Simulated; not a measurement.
The numbers below are computed, except where a source is named.
Problem. Ionisation of the mendelevium ion Md89+, [Ne] 3s2, to Md90+, [Ne] 3s1, under several functionals. Scalar-relativistic Kohn-Sham, spin-polarised, spherical densities, point nucleus; open shells are filled with parallel spins first (spin-orbit coupling, left out, can overturn this in heavy ions); a radial shooting solver on a logarithmic mesh with Libxc functionals. Known Delta-SCF values: BP86 15321.3 eV. What does LDA (Slater exchange, Perdew-Zunger correlation) give, and what is its highest occupied eigenvalue?

Solution. 15313.8 eV by Delta-SCF; the 3s eigenvalue is -15236.2 eV. NIST: 15200 eV (theoretical).

Cost: 16 timed runs behind this needed 0.07 to 0.09 s of wall time each (median 0.08 s), on one thread (processor not recorded).
